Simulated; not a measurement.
Born–Oppenheimer molecular dynamics of CH₉AlOSi (13 atoms, charge 0, multiplicity 1). It starts at the highest image of a converged band. Of that band: Beside the main top the profile has a ripple of under 15 meV (maxima at images 1, 3), which may be a very shallow well or noise. Neighbouring images differ by up to 1.3 eV, so the band resolves the path poorly. A vibrational analysis at the climbing image gives one clearly imaginary mode, 1301i cm⁻¹: a first-order saddle point.

The calculation used RKS B3LYP-D4/def2-SVP.

```json
{
 "ensemble": "NVE (velocity Verlet)",
 "time step": "0.5 fs",
 "steps asked": "200",
 "starting velocities drawn for": "100 K",
 "seed": "9828"
}
```

First frame:

```xyz
13
Properties=species:S:1:pos:R:3
Al -1.298 -0.441 0.424
Si 1.149 -1.538 0.690
H -2.241 -1.620 -0.031
H -1.512 0.478 1.695
H 0.334 -0.281 -0.457
O -0.516 0.481 -0.993
C -0.168 1.857 -1.035
H 0.515 -2.251 1.853
H 1.654 -2.592 -0.240
H 2.312 -0.780 1.244
H -1.061 2.481 -0.867
H 0.578 2.107 -0.259
H 0.253 2.100 -2.023
```

(1) How far do the bonds stretch over the last three quarters of this one trajectory? (Pairs bonded in most of those frames.)

Answers

(1) 
| bond | mean (Å) | spread (Å) | shortest | longest |
| --- | --- | --- | --- | --- |
| Al1–Si2 | 2.449 | 0.085 | 2.34 | 2.61 |
| Al1–H3 | 1.600 | 0.018 | 1.57 | 1.64 |
| Al1–H4 | 1.601 | 0.009 | 1.58 | 1.61 |
| Al1–O6 | 2.183 | 0.108 | 1.95 | 2.31 |
| Si2–H8 | 1.507 | 0.012 | 1.49 | 1.53 |
| Si2–H9 | 1.514 | 0.023 | 1.47 | 1.55 |
| Si2–H10 | 1.507 | 0.013 | 1.49 | 1.53 |
| H5–O6 | 0.976 | 0.030 | 0.93 | 1.02 |
| O6–C7 | 1.443 | 0.022 | 1.41 | 1.48 |
| C7–H11 | 1.101 | 0.014 | 1.08 | 1.12 |
| C7–H12 | 1.100 | 0.018 | 1.07 | 1.13 |
| C7–H13 | 1.100 | 0.007 | 1.09 | 1.11 |

Mean temperature of the second half: 394 K. The conserved energy stayed within 0.077 meV per atom of its start (net change 0.036 meV per atom), so the integration is sound. The system heated up, since it started high on the potential surface and ran downhill. A run of 0.1 ps of so small a system gives no equilibrium averages. The orbitals stay closed-shell, which can raise the energy where a bond breaks towards radicals; this wasn't checked here.

The run took 4.8 min on 2 threads of Intel(R) Xeon(R) 6975P-C (Granite Rapids), with other jobs on the host, peak memory 0.26 GiB.
